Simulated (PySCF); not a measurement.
dihydroxy(hydroxysilyl)silane (H6O3Si2), SMILES O[SiH2][SiH](O)O. Atoms are numbered in the order given.

```xyz
11

O      1.0891     1.6290     0.5656
Si     1.3544     0.3193    -0.4721
Si    -0.5892    -0.8489     0.0508
O     -1.0558    -0.1206     1.4737
O     -1.6451    -0.6016    -1.2168
H      1.7345     2.3430     0.5777
H      1.4788     0.7696    -1.8913
H      2.6252    -0.3889    -0.1198
H     -0.4810    -2.3071     0.3298
H     -0.6641     0.7605     1.5697
H     -2.5114    -1.0174    -1.1478
```
Charge 0, spin multiplicity 1.

Coordinates come from a ωB97X-D3(BJ)/def2-SVP optimisation. The values are those of a single conformer.

Computed with PySCF with PBE/def2-TZVP.

ESP charges are fitted to the potential on shells at 1.4 to 2.0 van der Waals radii. Atomic charges (e):

```tsv
atom	meta-Löwdin	IAO	Mulliken	Löwdin	ESP fit
O1	-0.74	-0.78	-0.52	-0.15	-0.64
Si2	0.53	0.62	0.22	0.06	0.25
Si3	0.92	1.02	0.43	-0.09	0.64
O4	-0.72	-0.78	-0.47	-0.10	-0.61
O5	-0.73	-0.78	-0.48	-0.11	-0.68
H6	0.35	0.37	0.31	0.17	0.44
H7	-0.09	-0.12	-0.03	-0.04	-0.05
H8	-0.10	-0.13	-0.04	-0.04	-0.08
H9	-0.12	-0.15	-0.06	-0.04	-0.12
H10	0.35	0.37	0.33	0.18	0.41
H11	0.35	0.36	0.31	0.17	0.44
```

Task: Give the Mayer and Wiberg (Löwdin basis) orders of the bonds. (Estimate from the structure and the level; the computed values follow.)

Result: 
```csv
bond,Mayer,Wiberg
O1–Si2,1.13,1.64
Si2–Si3,0.91,1.03
Si3–O4,1.25,1.70
Si3–O5,1.24,1.70
O1–H6,0.88,1.03
Si2–H7,0.91,0.94
Si2–H8,0.91,0.94
Si3–H9,0.91,0.91
O4–H10,0.86,0.99
O5–H11,0.88,1.02
```
